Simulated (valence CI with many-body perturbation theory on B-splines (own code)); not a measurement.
## Pa LXI: calculated level list

Method: configuration interaction combined with many-body perturbation theory (CI+MBPT): three valence electrons over a frozen Dirac-Fock core [Ar] 3d10, a basis of 11 s, 11 p, 9 d, 7 f, 5 g, 2 h, 1 i functions for each j, with the one-electron correlation potential Σ1, the two-electron term Σ2, the three-electron term Σ3, Breit, model QED; selected CI, second order for the rest (own B-spline code, finite nucleus).

No measured spectrum was set against this ion. As an estimate, large intervals hold to a few tenths of a per cent, small ones and those within an open d or f shell to about a per cent.

Levels 1 to 45 of 71, with energies above the lowest level, (4s^2 4p1/2) J=1/2. "Leading %" is the weight of the configuration and term that name the level; weights of strongly mixed levels are sums over their largest components and can fall short. In the jj column 3d3/2^4 stands for four electrons in 3d with j = 3/2. Lifetimes count E1, E2, E3, M1 and M2 decay at the calculated energies, and are blank where another channel may lead or the interval is too uncertain; long ones can be off by a factor of two.

```csv
No.,Configuration,Term,J,E (eV),Leading %,Lifetime,g,Second component,Leading jj
1,4s2 4p,2P°,1/2,0.0,100,,0.653,,4s^2 4p1/2 (100 %)
2,4s 4p2,4P,1/2,144.4,50,14.9 ps,2.083,31 % 4s 4p2 2S,4s 4p1/2^2 (99 %)
3,4s2 4p,2P°,3/2,297.8,99,3.16 ns,1.325,,4s^2 4p3/2 (99 %)
4,4s 4p2,4P,3/2,423.1,89,30.3 ps,1.633,9 % 4s 4p2 2D,4s 4p1/2 4p3/2 (100 %)
5,4s 4p2,2D,5/2,434.9,63,34.6 ps,1.337,37 % 4s 4p2 4P,4s 4p1/2 4p3/2 (99 %)
6,4s 4p2,2D,3/2,450.6,58,445 fs,1.003,35 % 4s 4p2 2P,4s 4p1/2 4p3/2 (95 %)
7,4s 4p2,2P,1/2,453.0,69,253 fs,1.281,31 % 4s 4p2 4P,4s 4p1/2 4p3/2 (99 %)
8,4s2 4d,2D,3/2,522.3,95,176 fs,0.803,,4s^2 4d3/2 (95 %)
9,4s2 4d,2D,5/2,581.2,98,1.25 ps,1.197,,4s^2 4d5/2 (98 %)
10,4p3,2P°,3/2,594.1,46,598 fs,1.315,26 % 4p3 2D°,4p1/2^2 4p3/2 (94 %)
11,4s 4p 4d,4F°,3/2,636.4,77,5.16 ps,0.508,18 % 4s 4p 4d 2D°,4s 4p1/2 4d3/2 (99 %)
12,4s 4p 4d,4F°,5/2,647.4,42,13.0 ps,1.022,32 % 4s 4p 4d 2F°,4s 4p1/2 4d3/2 (98 %)
13,4s 4p 4d,4D°,1/2,664.9,55,183 fs,0.414,38 % 4s 4p 4d 2P°,4s 4p1/2 4d3/2 (99 %)
14,4s 4p 4d,4D°,3/2,667.9,31,159 fs,1.260,25 % 4s 4p 4d 2P°,4s 4p1/2 4d3/2 (95 %)
15,4s 4p 4d,4P°,5/2,708.5,39,1.26 ps,1.360,31 % 4s 4p 4d 4D°,4s 4p1/2 4d5/2 (100 %)
16,4s 4p 4d,4F°,7/2,717.2,40,1.54 ps,1.237,36 % 4s 4p 4d 2F°,4s 4p1/2 4d5/2 (98 %)
17,4s 4p 4d,2F°,5/2,725.2,52,1.39 ps,1.032,21 % 4s 4p 4d 2D°,4s 4p1/2 4d5/2 (98 %)
18,4s 4p 4d,2P°,3/2,727.4,38,842 fs,1.111,34 % 4s 4p 4d 2D°,4s 4p1/2 4d5/2 (95 %)
19,4s 4p2,4P,5/2,727.9,62,941 fs,1.440,37 % 4s 4p2 2D,4s 4p3/2^2 (99 %)
20,4s 4p2,2S,1/2,750.4,68,358 fs,1.944,19 % 4s 4p2 4P,4s 4p3/2^2 (99 %)
21,4s 4p2,2P,3/2,754.7,60,173 fs,1.194,31 % 4s 4p2 2D,4s 4p3/2^2 (99 %)
22,4p2 4d,2D,3/2,802.9,42,3.99 ps,0.780,33 % 4p2 4d 4F,4p1/2^2 4d3/2 (99 %)
23,4s2 4f,2F°,5/2,810.8,98,1.97 ps,0.851,,4s^2 4f5/2 (98 %)
24,4s2 4f,2F°,7/2,830.1,98,2.57 ps,1.138,,4s^2 4f7/2 (98 %)
25,4p2 4d,2D,5/2,872.8,34,1.30 ps,1.190,19 % 4p2 4d 4D,4p1/2^2 4d5/2 (97 %)
26,4p3,4S°,3/2,886.7,53,190 fs,1.442,44 % 4p3 2D°,4p1/2 4p3/2^2 (97 %)
27,4p3,2D°,5/2,888.4,92,279 fs,1.180,,4p1/2 4p3/2^2 (92 %)
28,4p3,2P°,1/2,899.0,94,243 fs,0.657,5 % 4s 4p 4d 2P°,4p1/2 4p3/2^2 (94 %)
29,4s 4p 4f,4G,5/2,937.3,66,1.52 ps,0.710,13 % 4s 4p 4f 4F,4s 4p1/2 4f5/2 (99 %)
30,4s 4p 4d,4D°,3/2,945.6,44,230 fs,1.289,36 % 4s 4p 4d 4P°,4s 4p3/2 4d3/2 (99 %)
31,4s 4p 4d,4P°,1/2,945.8,84,255 fs,2.246,14 % 4s 4p 4d 4D°,4s 4p3/2 4d3/2 (99 %)
32,4s 4p 4d,4D°,5/2,946.1,46,201 fs,1.236,23 % 4s 4p 4d 4F°,4s 4p3/2 4d3/2 (95 %)
33,4s 4p 4f,4G,7/2,946.2,41,1.78 ps,0.999,26 % 4s 4p 4f 2G,4s 4p1/2 4f5/2 (96 %)
34,4s 4p 4d,4F°,7/2,951.4,42,252 fs,1.229,38 % 4s 4p 4d 2F°,4s 4p3/2 4d3/2 (95 %)
35,4s 4p 4f,2D,5/2,952.2,28,1.62 ps,1.058,23 % 4s 4p 4f 2F,4s 4p1/2 4f5/2 (97 %)
36,4s 4p 4f,4F,3/2,953.0,50,1.36 ps,0.642,38 % 4s 4p 4f 2D,4s 4p1/2 4f5/2 (99 %)
37,4s 4p 4f,4D,7/2,958.4,38,2.73 ps,1.219,26 % 4s 4p 4f 4F,4s 4p1/2 4f7/2 (98 %)
38,4s 4p 4d,2D°,3/2,967.2,61,132 fs,0.979,19 % 4s 4p 4d 4P°,4s 4p3/2 4d3/2 (93 %)
39,4s 4p 4f,2G,9/2,967.7,39,2.98 ps,1.185,33 % 4s 4p 4f 4G,4s 4p1/2 4f7/2 (99 %)
40,4s 4p 4f,2G,7/2,971.0,44,2.49 ps,1.059,26 % 4s 4p 4f 2F,4s 4p1/2 4f7/2 (98 %)
41,4s 4p 4f,2D,5/2,972.9,41,1.91 ps,1.059,32 % 4s 4p 4f 2F,4s 4p1/2 4f7/2 (94 %)
42,4s 4p 4d,2F°,5/2,975.2,65,111 fs,0.951,16 % 4s 4p 4d 2D°,4s 4p3/2 4d3/2 (96 %)
43,4s 4p 4d,2P°,1/2,975.8,70,113 fs,0.582,23 % 4s 4p 4d 4D°,4s 4p3/2 4d3/2 (95 %)
44,4s 4p 4d,4F°,9/2,992.3,100,7.74 ns,1.325,,4s 4p3/2 4d5/2 (100 %)
45,4s 4p 4d,2D°,5/2,1007.5,45,763 fs,1.352,39 % 4s 4p 4d 4P°,4s 4p3/2 4d5/2 (99 %)
```

The ionisation energy to 4s2 1S_0 of the next ion comes out as 4162.3 eV (NIST: 4161 ± 10 eV (theoretical)). All 71 levels together are meant to be complete up to 1196.4 eV.

Time and hardware: the run behind this took 1.8 min of wall time on one thread of Arm Neoverse V1. The host was shared, so the time is rough.
